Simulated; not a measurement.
Ti(C5H4Me)2(NCO)2 (C14H14N2O2Ti), relaxed as a singlet with RKS PBE-D4/def2-SVP, starting from the GFN2-xTB geometry. Force threshold 0.03 eV/Å.

The relaxation made no stability test and no search for a lower SCF solution.

Start:

```xyz
33

Ti   -0.037    0.135    0.282
C    -1.893   -1.096   -0.601
C    -2.287   -2.471   -0.159
C    -2.387    0.127   -0.086
C    -1.839    1.181   -0.843
C    -0.998    0.617   -1.831
C    -1.042   -0.784   -1.687
H    -1.462   -3.170   -0.295
H    -3.136   -2.826   -0.748
H    -2.579   -2.471    0.891
H    -3.143    0.224    0.684
H    -2.132    2.222   -0.777
H    -0.545    1.146   -2.660
H    -0.588   -1.505   -2.356
C     1.915    1.341   -0.277
C     2.805    1.023   -1.442
C     0.845    2.259   -0.264
C     0.341    2.339    1.056
C     1.145    1.518    1.874
C     2.104    0.893    1.056
H     3.056   -0.039   -1.456
H     3.736    1.589   -1.365
H     2.325    1.286   -2.384
H     0.555    2.898   -1.088
H    -0.408    3.038    1.410
H     1.087    1.444    2.952
H     2.908    0.253    1.397
N    -0.655   -0.480    1.961
C    -0.876   -1.252    2.833
O    -1.131   -1.964    3.723
N     1.038   -1.389   -0.058
C     1.426   -2.500    0.088
O     1.853   -3.584    0.171
```

Estimate the energy that the relaxation releases and the steps that it takes.

0.56 eV, in 31 steps; 1.9 min on 2 threads of AMD EPYC 7R13 on a shared host and a share (18 GiB) of an NVIDIA H100 80GB HBM3. The force fell under the threshold at step 19, but the optimiser went on and released 0.004 eV more. No frequencies were taken in this run, so the end may be a saddle point.

Does the start keep its bonding?

By distances, no bond broke or formed. The bond that changes most is Ti1–N31, from 1.90 to 1.96 Å (atoms count from 1).

Predict the relaxed structure.


```xyz
33

Ti   -0.0539    0.1136    0.2736
C    -2.0056   -1.0979   -0.5380
C    -2.3567   -2.4526   -0.0074
C    -2.4431    0.1686   -0.0294
C    -1.8711    1.1997   -0.8161
C    -1.0610    0.5821   -1.8233
C    -1.1651   -0.8242   -1.6569
H    -1.4705   -3.1173   -0.0033
H    -3.1348   -2.9318   -0.6386
H    -2.7502   -2.3966    1.0250
H    -3.0846    0.3107    0.8483
H    -2.0272    2.2759   -0.6801
H    -0.4877    1.0946   -2.6046
H    -0.6440   -1.5786   -2.2564
C     1.9959    1.3030   -0.2482
C     2.8926    0.9247   -1.3868
C     0.9126    2.2257   -0.2921
C     0.3426    2.3281    1.0156
C     1.1063    1.4969    1.8830
C     2.0993    0.8488    1.1100
H     3.3222   -0.0865   -1.2519
H     3.7411    1.6385   -1.4626
H     2.3566    0.9456   -2.3565
H     0.5840    2.7750   -1.1821
H    -0.5082    2.9547    1.3086
H     0.9126    1.3310    2.9475
H     2.8064    0.0948    1.4748
N    -0.6596   -0.5806    2.0026
C    -1.1984   -1.0940    2.9589
O    -1.7157   -1.6009    3.9068
N     1.0519   -1.4385   -0.1994
C     1.8616   -2.2859   -0.5081
O     2.6517   -3.1268   -0.8130
```
Bond lengths: 12 × C–C 1.42 to 1.50 Å; 10 × C–Ti 2.37 to 2.44 Å; 2 × N–Ti 1.96 Å; 2 × C–O 1.19 Å; 2 × C–N 1.21 Å; 14 × C–H 1.09 to 1.11 Å.
